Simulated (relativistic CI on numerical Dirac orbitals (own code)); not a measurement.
Method of calculation: Dirac-Coulomb-Breit CI, separate exchange-only KLI orbitals for each configuration, a model potential for QED, unscaled Slater integrals (own radial code, finite nucleus).

The strongest absorption lines from the ground level of an ion, among the configurations computed and to levels below about 1180 eV (vacuum wavelength in nm, gf): 2.3677 (7.2), 2.3826 (3.4), 2.3872 (0.8), 2.4822 (1.6), 2.4954 (3.1), 2.9330 (2), 2.9365 (0.77), 3.0005 (0.88).

(1) Which ion is it?
A. Ds LXIV
B. Db LVII
C. Db LXI
D. Db LIX

Answers

(1) D. Db LIX has 47 electrons and the ground level 4s2 4p6 4d10 4f 2F°_5/2; the strongest line goes to 4s2 4p6 4d9 4f2 2F_5/2. The pattern of lines fixes the number of electrons, and along that sequence the line energies rise steadily with the charge (about as its square where n changes within one kind of shell, about linearly where n is kept but much faster in heavy ions where fine structure, which grows about as Z⁴, sets the gap, and irregularly where shells cross), which fixes Z. Configurations outside the model, such as inner-shell arrays, can give stronger lines. At this charge energies of transitions that change n are usually good to better than 1 %, and those within a shell (Δn = 0) to a few per cent.

LS names give the leading component of a level, which can be under half, so a name can repeat, a term be missing and a line seem to break the LS rules.

Time and hardware: the run behind this took 1.3 s (wall time) on one thread (processor not recorded).
